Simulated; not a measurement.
Cost and result for the atomization energy of C₂H₅FNSi (`C=C[Si](N)F`) radical (10 atoms, 9 bonds).

```xyz
10

C    -1.276    0.065    1.092
C    -0.880   -0.852    0.210
Si    0.711   -0.701   -0.730
N     1.476    0.809   -0.444
F     0.412   -0.721   -2.311
H    -0.723    0.989    1.233
H    -2.169   -0.063    1.697
H    -1.462   -1.766    0.102
H     1.875    1.294   -1.234
H     2.036    0.944    0.382
```

Charge 0, multiplicity 2. Geometry: relaxed with PBE0-D4/def2-TZVP. It is one conformer, not always the lowest. Program: an electronic-structure code. Hardware: A = 2 threads of an AMD EPYC 7R13 on a shared host; B = 2 threads of an AMD EPYC 7R13 on a shared host and a share of an NVIDIA H100 80 GB. Times are those of one run each, without the atoms' runs, and a repeat can differ threefold. Electronic energies, without spin–orbit coupling; frozen cores. CCSD(T)/CBS adds CCSD(T) − MP2 in def2-TZVPP to the MP2 limit, and its time is that of the two runs behind it. T1 = 0.020; ⟨S²⟩ of the reference is 0.81. B3LYP takes the VWN-RPA correlation (the form of Gaussian; ORCA's B3LYP/G).

CCSD(T)/CBS is a level of theory with its own doubt, some kJ/mol a heavy atom from the limit and from the frozen cores, so smaller differences don't rank the functionals.

| level | functions | wall time | atomization (kJ/mol) | difference from CCSD(T)/CBS | per bond |
| --- | --- | --- | --- | --- | --- |
| PBE-D4/def2-TZVPP (with forces) [A] | 236 | 4.7 s | 3999.8 | 98.4 | 10.9 |
| MP2/def2-QZVPP [B] | 448 | 6 s | 3929.4 | 28.0 | 3.1 |
| PBE0-D4/def2-TZVPP [A] | 236 | 7 s | 3912.4 | 11.0 | 1.2 |
| B3LYP-D4/def2-TZVPP (with forces) [A] | 236 | 8.5 s | 3913.8 | 12.4 | 1.4 |
| CCSD(T)/def2-TZVPP [B] | 236 | 9 s | 3784.9 | -116.5 | -12.9 |
| r2SCAN-D4/def2-TZVPP (with forces) [A] | 236 | 10 s | 3916.3 | 14.9 | 1.7 |
| B2PLYP/def2-TZVPP [A] | 236 | 11 s | 3868.6 | -32.8 | -3.6 |
| CCSD(T)/CBS(def2) | – | 15 s | 3901.4 | 0.0 | 0.0 |
| ωB97X-V/def2-TZVPP [A] | 236 | 17 s | 3908.1 | 6.7 | 0.7 |
| ωB97M-V/def2-TZVPP (with forces) [A] | 236 | 19 s | 3909.4 | 8.0 | 0.9 |

From PBE to PBE0 (25 % exact exchange), in def2-TZVPP and without D4, the atomization energy moves by −84.1 kJ/mol: exact exchange takes away binding that semilocal exchange gives to molecules. In def2-TZVPP, CCSD(T) changes the Hartree–Fock value by +962.3 kJ/mol (the triples alone add +61.8 kJ/mol) and MP2 changes it by +1036.3 kJ/mol; breaking electron pairs costs correlation energy, which Hartree–Fock lacks. The D4 term adds +33.4 kJ/mol with B3LYP and +17.4 kJ/mol with PBE0; it sums over pairs of atoms, weighted by their polarisabilities, and B3LYP, whose exchange is more repulsive, gets the larger term.
